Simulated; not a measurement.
Intended: C6H15O3, charge +1, singlet, at a GFN2-xTB geometry, B3LYP/STO-3G.

Here is a job for the program.
Input:
```yaml
crystal:
  periodic: [false, false, false]
  atoms:
    - {symbol: C, position_ang: [2.00319691, -1.89396112, -0.91123273]}
    - {symbol: O, position_ang: [1.50015849, -0.67816609, -0.38698305]}
    - {symbol: C, position_ang: [2.14069834, -0.24398625, 0.79664265]}
    - {symbol: C, position_ang: [1.32776414, 0.97202909, 1.24030437]}
    - {symbol: O, position_ang: [-0.05234813, 0.55484292, 1.11694357]}
    - {symbol: C, position_ang: [-1.05045260, 1.56388955, 0.83483645]}
    - {symbol: C, position_ang: [-2.14387449, 0.82230397, 0.06615548]}
    - {symbol: O, position_ang: [-1.43833896, 0.05312994, -0.88797458]}
    - {symbol: C, position_ang: [-2.24827539, -0.83590854, -1.63607652]}
    - {symbol: H, position_ang: [1.87905965, -2.70943283, -0.19303736]}
    - {symbol: H, position_ang: [3.05920666, -1.79887752, -1.17234350]}
    - {symbol: H, position_ang: [1.42387121, -2.09787488, -1.80777533]}
    - {symbol: H, position_ang: [2.11392576, -1.03492411, 1.55897449]}
    - {symbol: H, position_ang: [3.18479661, 0.03299634, 0.61385684]}
    - {symbol: H, position_ang: [1.52087935, 1.24957983, 2.27735132]}
    - {symbol: H, position_ang: [1.52288630, 1.81997874, 0.57821014]}
    - {symbol: H, position_ang: [-0.05278531, -0.03565584, 0.25755830]}
    - {symbol: H, position_ang: [-0.61924144, 2.35308437, 0.21299360]}
    - {symbol: H, position_ang: [-1.40884942, 1.97869363, 1.77785478]}
    - {symbol: H, position_ang: [-2.72066924, 0.16824867, 0.73471271]}
    - {symbol: H, position_ang: [-2.83029958, 1.52995730, -0.41167145]}
    - {symbol: H, position_ang: [-1.57841629, -1.35070359, -2.31964258]}
    - {symbol: H, position_ang: [-2.39619671, -1.05300538, -1.43948804]}
    - {symbol: H, position_ang: [-3.00313048, -0.29015983, -2.20592601]}
basis:
  gaussian:
    orbitals: STO-3G
hamiltonian:
  xc: b3lyp
total_charge: 1
```

What the program printed (banner, timings and long lists left out):

```
Functional definition: B3LYP
868 factors; integrals over basis functions are off by at most 5.0e-5 eV
mean field evaluation 1: about -12356.0367 eV, gradient 2.3e1 eV
mean field evaluation 2: about -12356.0996 eV, gradient 2.4e1 eV
mean field evaluation 4: about -12357.6775 eV, gradient 8.6e-1 eV
mean field evaluation 8: about -12357.6148 eV, gradient 3.5e-2 eV
mean field -12357.61483941 eV, -454.1339690560 hartree, gradient 1.9e-5 eV, S^2 0.000000; 0 other end points of the search recorded, 0 dependent functions left out
reference -12357.61512826 eV, -454.1339796713 hartree; 37, 37 occupied and 23, 23 virtual orbitals, 868 factors
Total energy: -12357.61512826 eV, -454.1339796713 hartree
```

Problem. What went wrong, and how is it mended?

Solution. Two atoms were placed far too close. The run ends without an error, but with the wrong result: -454.13398 Eh against -457.16207 Eh for the correct input (3.03 Eh). Mend: move them back to a bonding distance.
```diff
-    - {symbol: H, position_ang: [-2.39619671, -1.05300538, -1.43948804]}
+    - {symbol: H, position_ang: [-2.74134646, -1.55956467, -0.98078157]}
```
